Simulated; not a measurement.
Reactions of C$_{2}$H$_{4}$BClS (`BSC(=C)Cl`).

Isolated molecules relaxed with PBE0-D4/def2-TZVP; ΔE leaves out vibrations. CCSD(T)/CBS adds triple-zeta CCSD(T) − MP2 to the extrapolated MP2 energy (def2 sets, frozen cores). This one scheme is used for every species. Double bonds are as drawn, so ΔE can hold a change between cis and trans. def2 core potentials past Kr. For Se, Te outer-core shells are correlated without core-valence functions, which leaves a few kJ/mol of doubt a bond. Scalar relativity is left out up to krypton. Each species was taken in one conformer, which may not be the lowest.

```json
{"reaction": "`BSC(=C)Cl` + H₂O → `C=C(O)Cl` + `BS`", "MP2/CBS(def2) (kcal/mol)": "7.8", "CCSD(T)/CBS(def2) (kcal/mol)": "5.5"}
{"reaction": "`BSC(=C)Cl` + `C1CC1` → `BC1CC1` + `C=C(S)Cl`", "MP2/CBS(def2) (kcal/mol)": "16.8", "CCSD(T)/CBS(def2) (kcal/mol)": "16.6"}
{"reaction": "`BSC(=C)Cl` + `NC(=O)S` → `BNC(=O)S` + `C=C(S)Cl`", "MP2/CBS(def2) (kcal/mol)": "-5.8", "CCSD(T)/CBS(def2) (kcal/mol)": "-6.6"}
{"reaction": "`BSC(=C)Cl` + `FC/C=C/[SiH3]` → `B/C=C/CF` + `C=C(Cl)S[SiH3]`", "MP2/CBS(def2) (kcal/mol)": "3.6", "CCSD(T)/CBS(def2) (kcal/mol)": "4.2"}
{"reaction": "`BSC(=C)Cl` + `CC(C)F` → `BC(C)(C)F` + `C=C(S)Cl`", "MP2/CBS(def2) (kcal/mol)": "27.6", "CCSD(T)/CBS(def2) (kcal/mol)": "26.7"}
{"reaction": "`BSC(=C)Cl` + `N[SiH2][TeH]` → `B[Te][SiH2]N` + `C=C(S)Cl`", "MP2/CBS(def2) (kcal/mol)": "5.6", "CCSD(T)/CBS(def2) (kcal/mol)": "5.9"}
{"reaction": "`BSC(=C)Cl` + `C#CS` → `BSC#C` + `C=C(S)Cl`", "MP2/CBS(def2) (kcal/mol)": "5.2", "CCSD(T)/CBS(def2) (kcal/mol)": "9.0"}
{"reaction": "`BSC(=C)Cl` + H₂S → `C=C(S)Cl` + `BS`", "MP2/CBS(def2) (kcal/mol)": "0.5", "CCSD(T)/CBS(def2) (kcal/mol)": "0.2"}
{"reaction": "`BSC(=C)Cl` + `O=C[SeH]` → `B[Se]C=O` + `C=C(S)Cl`", "MP2/CBS(def2) (kcal/mol)": "1.1", "CCSD(T)/CBS(def2) (kcal/mol)": "1.0"}
```

Largest T1 diagnostic: 0.016, for `BNC(=O)S`.

Wall-clock times of runs on species here (3 to 13 atoms): PBE0-D4/def2-TZVP relaxation (21 runs), 0.6 to 77 s each; PBE0-D4/def2-TZVP vibrational analysis (19 runs), 0.8 s to 2.8 min each. They ran on 2 to 4 threads of various AMD EPYC, Arm Neoverse and Intel Xeon processors (where recorded). Some hosts were shared, and the program was a development build.
